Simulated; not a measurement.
Reactions of CH$_{8}$NPSSi, SMILES `CN[SiH](P)S`.

Calculated with an electronic-structure code (gas phase, PBE0-D4/def2-TZVP geometries, no zero-point term in ΔE). CCSD(T)/CBS adds triple-zeta CCSD(T) − MP2 to the extrapolated MP2 energy (def2 sets, frozen cores). This one scheme is used for every species, atoms too. For atomizations the MP2-based limit and the directly extrapolated one differ by several kJ/mol either way, and by 10 to 25 for some Ge, Se and Sn compounds, so smaller differences from it don't rank the levels. DFT in def2-TZVPP. No spin–orbit coupling; open shells (•) take unrestricted orbitals. Spin–orbit coupling would lower the free atoms: a little for C, S, Si. One conformer a species, not always the lowest.

```
                                                  reaction  CCSD(T)/CBS(def2) (kJ/mol)
               `CN[SiH](P)S` + H₂O → `O[SiH](P)S` + CH₃NH₂                         -33
              `CN[SiH](P)S` + CH₃NH₂ → `CNP` + `CN[SiH2]S`                          55
`CN[SiH](P)S` + `CCN[SiH3]` → `CCN([SiH3])P` + `CN[SiH2]S`                           ?
                    `CN[SiH](P)S` + H₂ → PH₃ + `CN[SiH2]S`                          12
                          `CN[SiH](P)S` → `CNP` + `[SiH]S`                           ?
                  `CN[SiH](P)S` + H₂S → `PS` + `CN[SiH2]S`                          28
                 `CN[SiH](P)S` + NH₃ → `CN[SiH](N)S` + PH₃                         -40
            `CN[SiH](P)S` → C• + 8 H• + N• + P• + S• + Si•                        4285
    `CN[SiH](P)S` + `C[SiH2]O` → `C[SiH2]OP` + `CN[SiH2]S`                          43
          `CN[SiH](P)S` + `N=C=O` → `O=C=NP` + `CN[SiH2]S`                           ?
```

Question: Fill in the missing values. (Estimate.)

Answer: the program gave: `CN[SiH](P)S` + `CCN[SiH3]` → `CCN([SiH3])P` + `CN[SiH2]S`: +42.1 kJ/mol; `CN[SiH](P)S` → `CNP` + `[SiH]S`: +273.0 kJ/mol; `CN[SiH](P)S` + `N=C=O` → `O=C=NP` + `CN[SiH2]S`: +44.2 kJ/mol.

Largest T1 diagnostic: 0.018, for `N=C=O`.

Wall times of runs on species here (2 to 15 atoms): PBE0-D4/def2-TZVPP single point (19 runs), 0.05 to 14 s each on 2 to 4 threads, plus one NVIDIA H100 GPU for one of the runs; PBE0-D4/def2-TZVP vibrational analysis (16 runs), 0.15 s to 5 min each on 2 to 4 threads. They ran on various AMD EPYC, Arm Neoverse and Intel Xeon processors (where recorded). Some hosts and some GPUs were shared, so the times are rough. The program was a development build.
